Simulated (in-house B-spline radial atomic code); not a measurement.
## Response and correlation of Lv¹¹⁰⁺

Closed shell [He] 2s2 (2p1/2)2. Computed with an all-electron radial atomic-structure program (B-spline basis): Dirac-Hartree-Fock, relativistic RPA (time-dependent Dirac-Hartree-Fock) for the response and second-order many-body perturbation theory for correlation, no-pair Dirac-Coulomb Hamiltonian, finite nucleus.

The shells are closed in jj coupling only; the real ground state mixes other jj configurations.

The configuration is carried over from the isoelectronic series.

| multipole (bohr³, bohr⁵, bohr⁷) | uncoupled | coupled RPA |
| --- | --- | --- |
| dipole | 3.1638e-06 | ? |
| quadrupole | 4.3612e-09 | 4.4332e-09 |
| octupole | 9.9492e-12 | 1.0018e-11 |

Q: What is the coupled dipole polarisability?

A: 3.2077e-06 atomic units, +1 % against the uncoupled value.

Q: Which subshells carry the dipole polarisability?

A: 2s1/2 82.8 %, 2p1/2 16.8 %, 1s1/2 0.4 %.

Q: What does the dipole shielding factor come to?

A: The dipole shielding factor is 0.052, against the exact N/Z = 6/116 = 0.052 of the non-relativistic theorem.

Dipole polarisability at imaginary frequency:

```
u (Eh)  α(iu) (bohr³)
     0      3.208e-06
  23.4      3.203e-06
  58.5      3.179e-06
   117      3.096e-06
   175      2.971e-06
   234      2.814e-06
   351      2.463e-06
   468      2.123e-06
   585      1.828e-06
   819      1.382e-06
  1170      9.673e-07
  1750       6.02e-07
  2340      4.077e-07
  3510      2.229e-07
  5850      9.677e-08
 11700       2.86e-08
```

Q: What dispersion coefficients follow for two such ions (the dispersion part alone)?

A: C6 = (3/π)∫α(iu)²du = 5.574e-09 hartree·bohr⁶ and C8 = 4.858e-11 hartree·bohr⁸.

Lowest J = 1 odd-parity excitations:

| energy (eV) | oscillator strength | leading channel | weight |
| --- | --- | --- | --- |
| 14597 | 0.674 | 2s1/2 → p3/2 | 1.0 |
| 34302 | 0.0238 | 2p1/2 → s1/2 | 0.999 |
| 34869 | 0.272 | 2s1/2 → p1/2 | 0.999 |
| 38731 | 0.718 | 2p1/2 → d3/2 | 0.997 |
| 39024 | 0.0671 | 2s1/2 → p3/2 | 0.997 |
| 45632 | 0.00598 | 2p1/2 → s1/2 | 1.0 |
| 46105 | 0.0564 | 2s1/2 → p1/2 | 1.0 |
| 47437 | 0.187 | 2p1/2 → d3/2 | 1.0 |

Second-order correlation energy by the highest angular momentum of the excited pair (hartree): s -0.06, p -0.19, d -0.08226, f -0.01489, g -0.004304, h -0.001713, i -0.000822, k -0.000423.

Q: What is the second-order correlation energy at the partial-wave limit?

A: The listed waves sum to -0.35439 hartree; extrapolating the increments as (l + 1/2)⁻⁴ gives -0.35526 hartree, -1.61 eV per electron.

Run time: the calculation behind this took 0.9 s of wall time on one thread (processor not recorded).
